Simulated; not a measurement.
Reactions of `O[SiH]1[SiH2]CS1`.

Program: an electronic-structure code. Geometries: PBE0-D4/def2-TZVP. ΔE: electronic, gas phase. CCSD(T)/CBS adds triple-zeta CCSD(T) − MP2 to the extrapolated MP2 energy (def2 sets, frozen cores). This one scheme is used for every species. Functionals use def2-TZVPP. One conformer a species, not always the lowest.

```tsv
reaction	PBE0-D4 (eV)	ωB97X-V (eV)	ωB97M-V (eV)
`O[SiH]1[SiH2]CS1` + `NC(O)O[SiH3]` → `N[SiH]1[SiH2]CS1` + `OC(O)O[SiH3]`	0.33	0.35	0.35
`O[SiH]1[SiH2]CS1` → `[SiH3]S[SiH]1CO1`	1.08	0.98	0.97
`O[SiH]1[SiH2]CS1` → `CS[Si]O[SiH3]`	-0.10	-0.21	-0.40
`O[SiH]1[SiH2]CS1` → `O[SiH]1CS[SiH2]1`	0.10	0.10	0.10
`O[SiH]1[SiH2]CS1` → `OC1([SiH3])[SiH2]S1`	2.43	2.42	2.39
`O[SiH]1[SiH2]CS1` → `O[Si]1(S)C[SiH2]1`	0.56	0.59	0.55
`O[SiH]1[SiH2]CS1` → `[SiH3]OC1[SiH2]S1`	1.68	1.56	1.56
`O[SiH]1[SiH2]CS1` → `O=C([SiH3])S[SiH3]`	1.94	1.83	1.84
`O[SiH]1[SiH2]CS1` + NH₃ → `N[SiH]1[SiH2]CS1` + H₂O	0.37	0.41	0.41
`O[SiH]1[SiH2]CS1` → `SC1O[SiH2][SiH2]1`	2.03	1.93	1.99
```

Q: Give the CCSD(T)/CBS values in the same order. (An estimate is asked.)

A: The calculation gave: 0.38, 1.03, -0.30, 0.10, 2.43, 0.59, 1.61, 1.90, 0.38, 2.04 eV.

Largest T1 diagnostic: 0.017, for `O=C([SiH3])S[SiH3]`.

Wall times of runs on species here (3 to 12 atoms): PBE0-D4/def2-TZVPP single point (14 runs), 0.2 to 7.5 s each; CCSD(T)/def2-TZVPP single point (14 runs), 0.3 s to 5.2 min each. They ran on 2 to 4 threads of various AMD EPYC, Arm Neoverse and Intel Xeon processors (where recorded). Some hosts were shared, and the program was a development build.
